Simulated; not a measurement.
## Which is lower?

The two ends of one reaction step of CH₄Cl₃F₃Si₂, singlet (PBE0-D4/def2-TZVP).

A:

Si1  (-0.686, 1.113, -1.184)
H2  (-0.563, -2.738, 0.032)
Cl3  (0.635, -0.267, -1.913)
Cl4  (-2.303, 0.105, -0.453)
Cl5  (-1.311, 2.264, -2.745)
Si6  (0.528, -2.488, 0.968)
C7  (0.097, 2.142, 0.123)
F8  (0.501, -1.002, 1.496)
F9  (1.928, -2.743, 0.299)
F10  (0.409, -3.434, 2.221)
H11  (-0.621, 2.873, 0.499)
H12  (0.426, 1.504, 0.946)
H13  (0.960, 2.670, -0.288)
(Å)

B:

Si1  (-1.377, -0.648, -2.340)
H2  (-0.545, -1.735, -1.815)
Cl3  (-1.572, -0.856, -4.351)
Cl4  (-3.212, -0.684, -1.479)
Cl5  (-0.486, 1.144, -1.955)
Si6  (0.838, -0.462, 1.305)
C7  (0.975, 1.312, 1.714)
F8  (1.286, -1.379, 2.510)
F9  (1.730, -0.863, 0.065)
F10  (-0.646, -0.875, 0.944)
H11  (0.652, 1.922, 0.869)
H12  (2.008, 1.570, 1.955)
H13  (0.350, 1.553, 2.576)
(Å)

Program: an electronic-structure code. Basis: def2-TZVPP. Cores are frozen in the correlated methods. B3LYP uses VWN-RPA correlation.

Task: Which structure is lower at CCSD(T), and by how much? (To be estimated.)

Result: The calculation gives: A, by 0.025 eV (electronic energy, against the other); a gap this small isn't resolved in one triple-zeta basis. By their contacts, A is a complex of CH₃Cl₃Si ([CH3][Si]([Cl])([Cl])[Cl]) + SiHF₃ ([F][SiH]([F])[F]) and B is a complex of CH₃F₃Si ([CH3][Si]([F])([F])[F]) + SiHCl₃ ([Cl][SiH]([Cl])[Cl]).

Task: Do the other methods give the same order? (A judgement: the text doesn't fix the answer.)

Result: By the calculation: Not all: B97M-V, HF give the other order.

```
      method  E(B) − E(A) (eV)
       SPW92             0.009
      PBE-D4             0.017
     BLYP-D4             0.030
   r2SCAN-D4             0.001
      B97M-V             0.000
     PBE0-D4             0.013
    B3LYP-D4             0.022
  r2SCAN0-D4             0.002
    BHLYP-D4             0.020
CAM-B3LYP-D4             0.008
     wB97X-V             0.013
     wB97M-V             0.018
      B2PLYP             0.005
    PBE-QIDH             0.019
  RPA on PBE             0.021
          HF            -0.034
         MP2             0.065
        CCSD             0.011
     CCSD(T)             0.025
```

No T1 diagnostic of these runs exceeds 0.011.

Labels in which every atom is bracketed show which atoms are joined, not bond orders.

For scale, one of the runs: CCSD(T)/def2-TZVPP, 390 basis functions, launched by `dft run in.yaml --threads 2 --pin off --events-out ev --progress --plain --max-ram 32768MiB --backend cuda --devices 0, --max-vram 18GiB`. The run took 26 s on 2 CPU threads of an AMD EPYC 7R13 and a share of one NVIDIA H100 (shared host), with 0.95 GiB of host memory at its peak.
